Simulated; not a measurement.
Consider the substitution at a C–B bond: `CB(C)[SiH3]` + `NC(O)(F)F` → `CNC(O)(F)F` + `CB[SiH3]`.

Isolated molecules relaxed with PBE0-D4/def2-TZVP; ΔE leaves out vibrations. CCSD(T)/CBS is the MP2 limit (def2-TZVPP, def2-QZVPP) plus CCSD(T) − MP2 in def2-TZVPP, frozen cores. DFT in def2-TZVPP. B3LYP here is the variant with VWN-RPA as its local correlation; programs differ in this. HSE06 is defined as in plane-wave codes. One conformer a species, not always the lowest.

| level | ΔE (kcal/mol) | difference from CCSD(T)/CBS |
| --- | --- | --- |
| PBE-D4 | 19.4 | 0.9 |
| B97M-V | 20.1 | 1.6 |
| PBE0-D4 | 19.3 | 0.8 |
| HSE06-D4 | 19.3 | 0.8 |
| BHLYP-D4 | 18.1 | -0.4 |
| CAM-B3LYP-D4 | 18.1 | -0.4 |
| B2PLYP | 18.3 | -0.2 |
| PBE-QIDH | 18.9 | 0.4 |
| PBE0 | 19.0 | 0.5 |
| B3LYP | 18.1 | -0.4 |
| BHLYP | 17.6 | -0.9 |
| HF/def2-TZVPP | 16.2 | -2.3 |
| CCSD/def2-TZVPP | 17.9 | -0.6 |
| MP2/def2-QZVPP | 19.3 | 0.8 |
| MP2/CBS(def2) | 19.5 | 1.0 |
| CCSD/CBS(def2) | 18.3 | -0.2 |
| CCSD(T)/CBS | 18.5 | 0 |

Q: What do rigid-rotor, harmonic-oscillator terms from PBE0-D4/def2-TZVP frequencies (298.15 K, 1 bar) make of the CCSD(T)/CBS value? (Best estimate.)

A: the program gave: ΔZPE = +0.2 kcal/mol, ΔH = +18.4 kcal/mol, ΔS = -15 J/(mol·K), ΔG = +19.5 kcal/mol. Modes under 50 cm⁻¹ make the entropy rough.

Largest T1 diagnostic among the species: 0.012.

Leaving LDA and LC-ωPBE aside and taking each functional with its dispersion term where it has one, the values, not all of them listed here, spread over 2.4 kcal/mol, from ωB97X-V to B97M-V. In def2-TZVPP, CCSD(T) changes the Hartree–Fock value by +1.9 kcal/mol (the triples alone add +0.2 kcal/mol) and MP2 changes it by +2.9 kcal/mol.

CCSD(T)/CBS has its own doubt, a few kJ/mol and more with outer-core shells, so smaller differences from it don't rank the levels.

Wall-clock times of runs on species here (8 to 13 atoms): LC-wPBE/def2-TZVPP single point (2 runs), 2.6 s each; BHLYP-D4/def2-TZVPP single point (4 runs), 2.2 to 3.2 s each; CAM-B3LYP-D4/def2-TZVPP single point (4 runs), 2.6 to 3.4 s each; B97M-V/def2-TZVPP single point (4 runs), 7 to 11 s each; PBE0-D4/def2-TZVP relaxation (4 runs), 19 to 44 s each; PBE0-D4/def2-TZVP vibrational analysis (4 runs), 1.8 to 2.6 min each. They ran on 2 to 4 threads of Arm Neoverse V1 or Arm Neoverse V2 (where recorded). Some hosts were shared, so the times are rough. The program was a development build.
